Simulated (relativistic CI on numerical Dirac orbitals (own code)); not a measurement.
## Sensitivity of the levels of Am³⁰⁺ to α

Computed by Dirac-Coulomb-Breit CI, orbitals from a KLI potential per configuration, derivatives by finite differences, unscaled Slater integrals, QED left out (own radial code, finite nucleus).

Configuration list (outside the closed core [Kr] 4d10 4f14): 5s2.5p3, 5s.5p4, 5s2.5p2.5d, 5p5, 5s2.5p.5d2, 5s.5p3.5d, 5s2.5p2.5f, 5p3.5d2. Levels of other configurations are missing.

With x = (α/α₀)² − 1 an excitation energy changes as ω = ω₀ + qx; K = 2q/ω₀ is the relative enhancement. Terms are leading LS components, so labels can repeat.

Lowest level 5s2.5p3 2P°_3/2.

| Level | ω₀ (cm⁻¹) | q (cm⁻¹) |
| --- | --- | --- |
| 5s2.5p3 4S°_3/2 | 652803 | 992000 |
| 5s2.5p3 2D°_5/2 | 682311 | 989600 |
| 5s2.5p3 2P°_1/2 | 721075 | 991700 |
| 5s2.5p2.5d 2D_3/2 | 927462 | 45130 |
| 5s2.5p2.5d 2D_5/2 | 1085054 | 221200 |
| 5s.5p4 4P_5/2 | 1266353 | 1.091e+06 |
| 5s.5p4 2S_1/2 | 1347373 | 1.14e+06 |
| 5s.5p4 2P_3/2 | 1359712 | 1.124e+06 |
| 5s2.5p3 2P°_3/2 | 1379502 | 1.984e+06 |
| 5s2.5p2.5d 2F_5/2 | 1580558 | 1.033e+06 |
| 5s2.5p2.5d 4D_1/2 | 1582964 | 1.038e+06 |
| 5s2.5p2.5d 4F_3/2 | 1583348 | 1.043e+06 |
| 5s2.5p2.5d 2G_7/2 | 1610509 | 1.033e+06 |
| 5s2.5p2.5d 2D_5/2 | 1688548 | 1.021e+06 |
| 5s2.5p2.5d 2D_3/2 | 1697049 | 1.028e+06 |
| 5s2.5p2.5d 4D_7/2 | 1700211 | 1.157e+06 |
| 5s2.5p2.5d 2P_1/2 | 1702324 | 1.033e+06 |
| 5s2.5p2.5d 2P_3/2 | 1729567 | 1.241e+06 |
| 5s2.5p2.5d 2G_9/2 | 1733822 | 1.155e+06 |
| 5s2.5p2.5d 2D_5/2 | 1743033 | 1.21e+06 |
| 5s2.5p2.5d 2F_7/2 | 1817756 | 1.167e+06 |
| 5s2.5p2.5d 2D_5/2 | 1819753 | 1.155e+06 |
| 5s2.5p2.5d 2D_3/2 | 1826493 | 1.183e+06 |

At this charge energies of transitions that change n are usually good to better than 1 %, and those within a shell (Δn = 0) to a few per cent.

(1) Which transition from the lowest level has the largest |K|?

Results:

(1) 5s2.5p3 4S°_3/2 at 652803 cm⁻¹, K = 3.04.
